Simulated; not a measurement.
Calculated with an electronic-structure code (gas phase, PBE0-D4/def2-TZVP geometries, no zero-point term in ΔE). CBS: MP2 limit from def2 TZ/QZ plus the TZ coupled-cluster correction, frozen cores. DFT in def2-TZVPP. B3LYP here is the variant with VWN-RPA as its local correlation; programs differ in this. Elements past krypton have def2 core potentials. For Sn outer-core shells are correlated without core-valence functions, which leaves a few kJ/mol of doubt a bond. One conformer a species, not always the lowest.

Reaction (formal exchange of groups at a C–Sn bond): `[CH3][SnH]([OH])[OH]` + `CBC=S` → `CB(C)C=S` + `[OH][SnH2][OH]`

`[CH3][SnH]([OH])[OH]`:

Z-matrix (Å, degrees):
```
C
Sn 1 2.120
H 1 1.090 2 110.0
H 1 1.090 2 108.6 3 -119.3
H 1 1.090 2 110.0 3 120.7
O 2 1.968 1 111.9 3 -168.9
O 2 1.967 1 103.5 3 76.5
H 2 1.704 1 120.0 3 -48.1
H 6 0.960 2 113.1 1 -57.3
H 7 0.960 2 113.6 1 -179.6
```

`CBC=S`:

```xyz
9

C    -0.419   -0.525    1.018
B     0.541    0.213    0.023
C     0.071    0.779   -1.321
S     0.436   -0.517   -2.223
H    -1.384   -0.803    0.590
H    -0.610    0.160    1.856
H     0.049   -1.411    1.454
H     1.689    0.411    0.314
H    -0.373    1.693   -1.710
```

`CB(C)C=S`:

Cartesian coordinates in Å:
```
C 0.862 1.092 -0.590
B -0.017 0.007 0.121
C -1.259 -0.642 -0.574
C 0.393 -0.448 1.547
S 1.381 -1.731 1.590
H 1.321 1.819 0.084
H 0.333 1.612 -1.392
H 1.690 0.544 -1.060
H -2.128 -0.021 -0.308
H -1.479 -1.654 -0.231
H -1.193 -0.627 -1.665
H 0.097 0.050 2.476
```

`[OH][SnH2][OH]`:

Z-matrix (Å, degrees):
```
Sn
O 1 1.962
O 1 1.962 2 107.3
H 1 1.699 2 111.7 3 112.8
H 1 1.700 2 103.5 3 -118.2
H 2 0.960 1 113.3 3 -61.0
H 3 0.960 1 113.3 2 -60.9
```

```
             level  ΔE (kJ/mol)
            PBE-D4         -9.5
             B3LYP        -14.9
SCS-MP2/def2-TZVPP        -10.5
CCSD(T)/def2-TZVPP        -11.2
     HF/def2-QZVPP        -29.2
    MP2/def2-QZVPP         -5.2
SCS-MP2/def2-QZVPP         -9.3
    CCSD/CBS(def2)        -12.6
```

What does CCSD(T)/CBS give? (Estimate.)

Computed: -8.7 kJ/mol. The listed levels differ from it by -0.8, -6.2, -1.8, -2.5, -20.5, 3.5, -0.6, -3.9 kJ/mol.

Largest T1 diagnostic among the species: 0.019.

In def2-TZVPP, CCSD(T) changes the Hartree–Fock value by +18.0 kJ/mol (the triples alone add +3.9 kJ/mol) and MP2 changes it by +22.5 kJ/mol. From PBE to PBE0 (25 % exact exchange), in def2-TZVPP and without D4, ΔE moves by −4.7 kJ/mol.

CCSD(T)/CBS has its own doubt, a few kJ/mol and more with outer-core shells, so smaller differences from it don't rank the levels.

Wall-clock times of runs on species here (7 to 12 atoms): PBE-D4/def2-TZVPP single point (4 runs), 1.1 to 2.8 s each; PBE0-D4/def2-TZVPP single point (4 runs), 1.1 to 3.1 s each; MP2/def2-QZVPP single point (4 runs), 5.5 to 29 s each; PBE0-D4/def2-TZVP relaxation (4 runs), 28 s to 3.9 min each; PBE0-D4/def2-TZVP vibrational analysis (3 runs), 40 s to 1.7 min each; CCSD(T)/def2-TZVPP single point (4 runs), 28 s to 2.8 min each. They ran on 2 to 4 threads of Arm Neoverse V1 or Arm Neoverse V2 (where recorded). Some hosts were shared with other jobs. The program was a development build.
